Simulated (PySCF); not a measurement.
Point-charge models of `S[SiH2]O[SiH2]C1CC1` against its computed dipole.

Coordinates (GFN2-xTB, Å) and charges (e) from the PBE0/pcSseg-1 density (PySCF):

```json
{"atom": "S1", "x": "3.234", "y": "0.499", "z": "-1.271", "Mulliken": "-0.4212", "IAO": "-0.3566", "Hirshfeld": "-0.1597", "ESP-fitted": "-0.4390"}
{"atom": "Si2", "x": "2.730", "y": "0.026", "z": "0.761", "Mulliken": "+0.8037", "IAO": "+0.9731", "Hirshfeld": "+0.3870", "ESP-fitted": "+0.4588"}
{"atom": "O3", "x": "1.292", "y": "0.671", "z": "1.058", "Mulliken": "-0.7220", "IAO": "-0.8796", "Hirshfeld": "-0.2999", "ESP-fitted": "-0.3368"}
{"atom": "Si4", "x": "-0.216", "y": "1.169", "z": "0.671", "Mulliken": "+0.9474", "IAO": "+1.0207", "Hirshfeld": "+0.4108", "ESP-fitted": "+0.4510"}
{"atom": "C5", "x": "-1.146", "y": "-0.255", "z": "-0.128", "Mulliken": "-0.5656", "IAO": "-0.4478", "Hirshfeld": "-0.1371", "ESP-fitted": "-0.1926"}
{"atom": "C6", "x": "-2.052", "y": "-1.139", "z": "0.689", "Mulliken": "-0.2054", "IAO": "-0.2801", "Hirshfeld": "-0.0855", "ESP-fitted": "-0.2673"}
{"atom": "C7", "x": "-2.639", "y": "-0.180", "z": "-0.290", "Mulliken": "-0.2119", "IAO": "-0.2810", "Hirshfeld": "-0.0864", "ESP-fitted": "-0.3607"}
{"atom": "H8", "x": "4.407", "y": "-0.116", "z": "-1.282", "Mulliken": "+0.1500", "IAO": "+0.1029", "Hirshfeld": "+0.0580", "ESP-fitted": "+0.2385"}
{"atom": "H9", "x": "3.667", "y": "0.686", "z": "1.655", "Mulliken": "-0.1059", "IAO": "-0.1491", "Hirshfeld": "-0.0801", "ESP-fitted": "-0.0774"}
{"atom": "H10", "x": "2.645", "y": "-1.422", "z": "0.885", "Mulliken": "-0.1088", "IAO": "-0.1550", "Hirshfeld": "-0.0817", "ESP-fitted": "-0.0881"}
{"atom": "H11", "x": "-0.080", "y": "2.299", "z": "-0.247", "Mulliken": "-0.1123", "IAO": "-0.1491", "Hirshfeld": "-0.0820", "ESP-fitted": "-0.0647"}
{"atom": "H12", "x": "-0.756", "y": "1.535", "z": "1.978", "Mulliken": "-0.1326", "IAO": "-0.1449", "Hirshfeld": "-0.0800", "ESP-fitted": "-0.0818"}
{"atom": "H13", "x": "-0.625", "y": "-0.761", "z": "-0.935", "Mulliken": "+0.1546", "IAO": "+0.1568", "Hirshfeld": "+0.0460", "ESP-fitted": "+0.1544"}
{"atom": "H14", "x": "-2.081", "y": "-2.194", "z": "0.458", "Mulliken": "+0.1331", "IAO": "+0.1512", "Hirshfeld": "+0.0498", "ESP-fitted": "+0.1423"}
{"atom": "H15", "x": "-2.164", "y": "-0.925", "z": "1.742", "Mulliken": "+0.1321", "IAO": "+0.1446", "Hirshfeld": "+0.0454", "ESP-fitted": "+0.1386"}
{"atom": "H16", "x": "-3.147", "y": "0.692", "z": "0.094", "Mulliken": "+0.1302", "IAO": "+0.1419", "Hirshfeld": "+0.0454", "ESP-fitted": "+0.1605"}
{"atom": "H17", "x": "-3.079", "y": "-0.571", "z": "-1.195", "Mulliken": "+0.1347", "IAO": "+0.1519", "Hirshfeld": "+0.0502", "ESP-fitted": "+0.1644"}
```

Q: Compute μ = Σ q r for each scheme (1 e·Å = 4.803 D) and compare with the dipole of the full density.

A: The full density gives (-0.34, -1.30, 0.56) D, 1.46 D in size; dipole vectors point from the negative to the positive end.

```json
{"scheme": "Mulliken", "μx": "-0.32", "μy": "-0.32", "μz": "1.49", "size (D)": "1.56", "share of the full size (%)": "107", "angle to the full dipole (°)": "53"}
{"scheme": "IAO", "μx": "-0.22", "μy": "-0.47", "μz": "0.65", "size (D)": "0.83", "share of the full size (%)": "57", "angle to the full dipole (°)": "30"}
{"scheme": "Hirshfeld", "μx": "-0.44", "μy": "-0.40", "μz": "0.12", "size (D)": "0.60", "share of the full size (%)": "41", "angle to the full dipole (°)": "33"}
{"scheme": "ESP-fitted", "μx": "-0.39", "μy": "-1.24", "μz": "0.58", "size (D)": "1.42", "share of the full size (%)": "98", "angle to the full dipole (°)": "3"}
```

Q: Which set comes closest?

A: Length of the difference vector: ESP-fitted 0.09 D, IAO 0.84 D, Hirshfeld 1.01 D, Mulliken 1.36 D. Closest: ESP-fitted. 

Q: What is left for the Hirshfeld atoms' own dipoles?

A: The Hirshfeld atoms' densities add up to the full density, so μ = Σ q r + Σ (atomic dipoles). The atomic dipoles sum to (-0.34, -1.30, 0.56) − (-0.44, -0.40, 0.12) = (0.10, -0.90, 0.44) D, 1.01 D in size.

Q: With the origin at the mean of the coordinates, (0.000, 0.001, 0.273) Å, which are the largest single terms, by size, of the Hirshfeld dipole along the direction of the full one?

A: Si4 -1.66, S1 +1.37, H11 +0.88, Si2 -0.87, O3 +0.86 D; all 17 atoms together +0.50 D. The single terms depend on the origin, their sum doesn't.

Q: Give the size of the full dipole in other units.

A: 1.46 D = 0.574 au = 0.304 e·Å = 4.87 × 10⁻³⁰ C·m.

Isolated species at its GFN2-xTB geometry (one conformer only).

Shape of the structure used: `[SH:1][SiH2:2][O:3][SiH2:4][CH:5]1[CH2:6][CH2:7]1`: S1–Si2–O3–Si4 32°, Si2–O3–Si4–C5 54°, O3–Si4–C5–C6 96°, H–S1–Si2–O3 180°.

Cost: the PBE0/pcSseg-1 NMR shielding run behind this (17 atoms in its input) took 48 s (wall time) on one thread (processor not recorded).
